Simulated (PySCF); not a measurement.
A species of formula C4H5ClOSi has this rotational fingerprint, computed with PySCF 2.14.0, PBE0-D3(BJ)/def2-SVP geometry optimisation, gas phase:

| Property | Result |
| --- | --- |
| Rotational constants | A = 3215, B = 1371, C = 978.5 MHz |
| Dipole components | \|μa\| = 2.48 D, \|μb\| = 3.34 D, \|μc\| = 0.01 D |
| Inertial defect | -9.28 u·Å² |
| κ | -0.65 |

**Question.** Which structure is it? (One computed conformer of each.)
A. `O=C1[SiH2]CC=C1Cl`
B. `[O:1]=[C:2]1[CH:3]=[CH:4][Si@@H:5]([Cl:6])[CH2:7]1` with O1–C2–C3–C4 -170°, C3–C4–Si5–Cl6 -124°, C4–Si5–C7–C2 11°, O1–C2–C7–Si5 166°
C. `[Cl:1][Si@H:2]1[CH:3]=[CH:4][CH:5]=[CH:6][O:7]1` with Cl1–Si2–C3–C4 107°, C3–C4–C5–C6 4°, C5–C6–O7–Si2 -10°, Cl1–Si2–O7–C6 -106°
D. `[CH2:1]=[C:2]([SiH3:3])[C:4]([Cl:5])=[C:6]=[O:7]` with C1–C2–C4–Cl5 -1°

**Answer.** A. It is O=C1[SiH2]CC=C1Cl, an asymmetric top. The candidates at the same level (rigid rotor, commonest isotopes):

```json
{"SMILES": "C=C([SiH3])C(Cl)=C=O", "A (MHz)": "2271", "B (MHz)": "1381", "C (MHz)": "867.5", "μa (D)": "0.72", "μb (D)": "0.66", "μc (D)": "0.00", "Δ (u·Å²)": "-5.90", "point group": "Cs", "rotor": "asymmetric top"}
{"SMILES": "O=C1[SiH2]CC=C1Cl", "A (MHz)": "3215", "B (MHz)": "1371", "C (MHz)": "978.5", "μa (D)": "2.48", "μb (D)": "3.34", "μc (D)": "0.01", "Δ (u·Å²)": "-9.28", "point group": "near Cs", "rotor": "asymmetric top"}
{"SMILES": "O=C1C=C[Si@@H](Cl)C1", "A (MHz)": "4394", "B (MHz)": "1061", "C (MHz)": "940.8", "μa (D)": "1.12", "μb (D)": "1.17", "μc (D)": "0.67", "Δ (u·Å²)": "-54.03", "point group": "C1", "rotor": "near-prolate asymmetric top"}
{"SMILES": "Cl[Si@H]1C=CC=CO1", "A (MHz)": "3485", "B (MHz)": "1356", "C (MHz)": "1157", "μa (D)": "2.02", "μb (D)": "0.62", "μc (D)": "0.19", "Δ (u·Å²)": "-81.01", "point group": "C1", "rotor": "asymmetric top"}
```

`C=C([SiH3])C(Cl)=C=O` has A 29 % too low; `O=C1C=C[Si@@H](Cl)C1` has A 37 % too high; `Cl[Si@H]1C=CC=CO1` has C 18 % too high. No structure here is proved a minimum.

Timing: 4 timed runs behind this (PBE0-D3(BJ)/def2-SVP geometry optimisation; inputs of 12 atoms) needed 48 to 72 s of wall time each, on one thread of Arm Neoverse V1 or Arm Neoverse V2. The hosts were shared, so the times are rough.
